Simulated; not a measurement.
Question: All-electron calculation, scalar-relativistic Kohn-Sham, exchange-only LDA, spin-unpolarised, spherical densities, finite nucleus; Fermi nuclear charge, rms radius of each element as measured or else 0.836 A^(1/3) + 0.57 fm. Program: a radial shooting solver on a logarithmic mesh with Libxc functionals. Response by self-consistent Sternheimer equations with the Hartree and adiabatic exchange-only LDA kernel, the relativistic mass of each level held fixed and spin-orbit coupling left out. For heavy and open-shell atoms this level of theory can miss by tens of per cent. Estimate the static dipole polarisabilities of Ba+ ([Xe] 6s1) and Zr+ ([Kr] 4d2 5s1) and the C6 coefficients of the three pairs.

Answer: alpha = 112.2 and 57.18 bohr^3; C6 = 1177 (Ba+-Ba+), 743.9 (Ba+-Zr+), 487.6 (Zr+-Zr+) hartree bohr^6.

Cost: of two timed runs behind this, the shorter took 0.43 s of wall time and the longer 0.53 s, on one thread (processor not recorded).
